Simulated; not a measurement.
Total energies of C₃H₇NSi, SMILES `C/C=C1\N[SiH2]1`.

```xyz
12

C    -1.960    0.012    0.389
C    -0.752    0.765   -0.061
C     0.481    0.275   -0.054
N     1.079   -0.956    0.311
Si    2.233    0.095   -0.427
H    -2.643   -0.193   -0.442
H    -1.690   -0.944    0.843
H    -2.528    0.582    1.131
H    -0.886    1.782   -0.413
H     0.660   -1.855    0.127
H     3.345    0.569    0.425
H     2.661   -0.130   -1.828
```

Charge 0, multiplicity 1. The structure was optimised at the PBE0-D4/def2-TZVP level. Basis def2-TZVPP.

RPA on PBE orbitals: Hartree–Fock energy of these orbitals -461.01475 Eh, correlation -1.36769 Eh (frozen core).

| functional | energy without D4 (Eh) | D4 term (kJ/mol) |
| --- | --- | --- |
| PBE | -462.41651 | -23.9 |
| r2SCAN | -462.66250 | -6.0 |
| PBE0 | -462.46062 | -20.2 |
| B3LYP | -462.81953 | -38.4 |
| r2SCAN0 | -462.63750 | -7.0 |
| LC-ωPBE | -462.58275 | – |
| ωB97X-V | -462.69251 | – |
| ωB97M-V | -462.68874 | – |
| B2PLYP | -462.51699 | – |
| PBE-QIDH | -462.34605 | – |

(1) Give the same for LDA (SPW92), revPBE, BLYP, B97M-V, r2SCANh, HSE06 (plane-wave form), BHLYP, CAM-B3LYP. (Best estimate.)

B3LYP takes the VWN-RPA correlation (the form of Gaussian; ORCA's B3LYP/G). HSE06 is the plane-wave form, built on full-range PBE exchange. The double hybrids freeze the cores in their second-order part.

Answers

(1) The program gave:
```
             functional  energy without D4 (Eh)  D4 term (kJ/mol)
            LDA (SPW92)              -460.07780                 –
                 revPBE              -462.68276             -76.9
                   BLYP              -462.71322             -53.1
                 B97M-V              -462.71458                 –
                r2SCANh              -462.65204              -6.4
HSE06 (plane-wave form)              -462.44418             -18.7
                  BHLYP              -462.68101             -28.1
              CAM-B3LYP              -462.70311             -20.3
```

LC-ωPBE has ω = 0.4 bohr⁻¹.

Wall-clock times of runs on this molecule (12 atoms): LC-wPBE/def2-TZVPP single point, 2.1 s; PBE0-D4/def2-TZVPP single point, 2.4 s; wB97X-V/def2-TZVPP single point, 6.5 s; wB97M-V/def2-TZVPP single point, 9.5 s; PBE0-D4/def2-TZVP relaxation, 30 s; PBE0-D4/def2-TZVP vibrational analysis, 2.2 min. They ran on 4 threads of Arm Neoverse V2. The hosts were shared, and the program was a development build.
